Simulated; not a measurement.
Values are calculated unless marked as measured or tabulated.
Problem. Species: Th+. Configuration: [Rn] 5f1 6d1 7p1 (not the ground configuration). Level of theory: Dirac Kohn-Sham, PBEsol, spin-unpolarised, spherical densities, point nucleus; open shells fill j = l - 1/2 first (a radial shooting solver on a logarithmic mesh with Libxc functionals). Some entries of the table are withheld. Estimate them.

| orbital | occ. | eigenvalue (eV) | r(max) (bohr) |
|---|---|---|---|
| 1s1/2 | 2 | -109784.0 | 0.008437 |
| 2s1/2 | 2 | -20336.77 | 0.05017 |
| 2p1/2 | 2 | -19593.14 | 0.03601 |
| 2p3/2 | 4 | -16159.98 | 0.04470 |
| 3s1/2 | 2 | (1) | 0.1415 |
| 3p1/2 | 2 | -4759.992 | 0.1312 |
| 3p3/2 | 4 | -3973.680 | 0.1485 |
| 3d3/2 | 4 | -3437.145 | (2) |
| 3d5/2 | 6 | -3275.837 | (3) |
| 4s1/2 | 2 | -1282.353 | 0.3154 |
| 4p1/2 | 2 | -1131.837 | 0.3117 |
| 4p3/2 | 4 | -929.1030 | 0.3456 |
| 4d3/2 | 4 | (4) | 0.3338 |
| 4d5/2 | 6 | (5) | 0.3437 |
| 4f5/2 | 6 | -335.2604 | 0.2941 |
| 4f7/2 | 8 | -325.7071 | 0.2984 |
| 5s1/2 | 2 | -284.0841 | 0.6607 |
| 5p1/2 | 2 | -226.8448 | 0.6819 |
| 5p3/2 | 4 | -180.3860 | 0.7541 |
| 5d3/2 | 4 | -96.9859 | (6) |
| 5d5/2 | 6 | -90.1977 | (7) |
| 6s1/2 | 2 | -49.7265 | 1.423 |
| 6p1/2 | 2 | -33.5875 | 1.562 |
| 6p3/2 | 4 | -26.0825 | 1.756 |
| 6d3/2 | 1 | -8.6029 | (8) |
| 6d5/2 | 0 | -8.0743 | (9) |
| 5f5/2 | 1 | -7.9793 | 1.166 |
| 5f7/2 | 0 | -7.3963 | 1.191 |
| 7p1/2 | 1 | -6.3321 | 4.222 |
| 7p3/2 | 0 | -5.4643 | 4.732 |

Solution. 
(1) 3s1/2 eigenvalue (eV): -5096.925
(2) 3d3/2 r(max) (bohr): 0.1144
(3) 3d5/2 r(max) (bohr): 0.1190
(4) 4d3/2 eigenvalue (eV): -688.4804
(5) 4d5/2 eigenvalue (eV): -651.0029
(6) 5d3/2 r(max) (bohr): 0.8227
(7) 5d5/2 r(max) (bohr): 0.8470
(8) 6d3/2 r(max) (bohr): 2.405
(9) 6d5/2 r(max) (bohr): 2.505

Timing: the calculation behind this took 0.19 s of wall time on one thread (processor not recorded).
